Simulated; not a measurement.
Ac II, configuration [Rn] 7s2 (the NIST ground configuration). Calculated with a radial shooting solver on a logarithmic mesh with Libxc functionals: non-relativistic Kohn-Sham, exchange-only PBE, spin-polarised, spherical densities, point nucleus; relativity is left out, which matters for an element this heavy.

X-ray form factor f0, the Fourier transform of the density (f0(0) = 88):

sin(theta)/lambda (1/angstrom),f0 (electrons)
0.05,86.308
0.1,82.478
0.15,78.168
0.2,73.886
0.25,69.736
0.3,65.835
0.4,58.973
0.5,53.101
0.6,47.919
0.8,39.481
1,33.204
1.25,27.049
1.5,22.120
2,15.925

Run time: the run behind this took 0.25 s of wall time on one thread (processor not recorded).
